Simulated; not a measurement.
Isolated molecules relaxed with PBE0-D4/def2-TZVP; ΔE leaves out vibrations. CBS: MP2 limit from def2 TZ/QZ plus the TZ coupled-cluster correction, frozen cores. This one scheme is used for every species. Open shells (•) are unrestricted, without spin–orbit coupling. One conformer a species, not always the lowest.

`CO[SiH](N)S` → `[SH]`• + `CO[SiH]N`•  (homolysis of the S–Si bond)

```csv
species,CCSD(T)/CBS(def2) energy (Eh)
`CO[SiH](N)S`,-859.09823
`[SH]`•,-398.31908
`CO[SiH]N`•,-460.62094
```

(1) Work out ΔE.

Largest T1 diagnostic among the species: 0.014.

Results:

(1) ΔE = (-398.31908) + (-460.62094) − (-859.09823) = 0.15821 Eh = +99.3 kcal/mol.

In def2-TZVPP, CCSD(T) changes the Hartree–Fock value by +24.3 kcal/mol (the triples alone add +2.3 kcal/mol) and MP2 changes it by +28.5 kcal/mol; breaking electron pairs costs correlation energy, which Hartree–Fock lacks. The D4 term adds +3.7 kcal/mol with B3LYP and +2.0 kcal/mol with PBE0; it sums over pairs of atoms, weighted by their polarisabilities, and B3LYP, whose exchange is more repulsive, gets the larger term.

B3LYP here is the variant with VWN-RPA as its local correlation; programs differ in this.

Wall times of runs on species here (2 to 12 atoms): PBE0-D4/def2-TZVPP single point (3 runs), 1 to 8 s each; PBE0-D4/def2-TZVP vibrational analysis (3 runs), 3.9 s to 4 min each. They ran on 2 to 4 threads of AMD EPYC 7R13 or AMD EPYC 9R45 (where recorded). Some hosts were shared, so the times are rough. The program was a development build.
